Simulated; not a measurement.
Reaction (formal exchange of groups at a Zn–P bond): `[CH3][Zn][PH2]` + `CF` → `[CH3][Zn][CH2]F` + PH₃

Calculated with an electronic-structure code (gas phase, PBE0-D4/def2-TZVP geometries, no zero-point term in ΔE). CCSD(T)/CBS is the MP2 limit (def2-TZVPP, def2-QZVPP) plus CCSD(T) − MP2 in def2-TZVPP, frozen cores. This one scheme is used for every species. DFT in def2-TZVPP. Scalar relativity is left out up to krypton. One conformer a species, not always the lowest.

| level | ΔE (eV) |
| --- | --- |
| r2SCAN | 0.93 |
| CCSD(T)/def2-TZVPP | 0.90 |

(1) What does CCSD(T)/CBS give? (Best estimate.)

Largest T1 diagnostic among the species: 0.014.

Results:

(1) The calculation gave: +0.95 eV. The listed levels differ from it by -0.02, -0.05 eV.

From PBE to PBE0 (25 % exact exchange), in def2-TZVPP and without D4, ΔE moves by +0.06 eV. In def2-TZVPP, CCSD(T) changes the Hartree–Fock value by −0.11 eV (the triples alone add −0.00 eV) and MP2 changes it by −0.08 eV.

CCSD(T)/CBS has its own doubt, a few kJ/mol, so smaller differences from it don't rank the levels.

Wall-clock times of runs on species here: CCSD(T)/def2-QZVPP single point (2 runs), 10 to 16 s each. They ran on 2 threads (processor not recorded). Development build of the program.
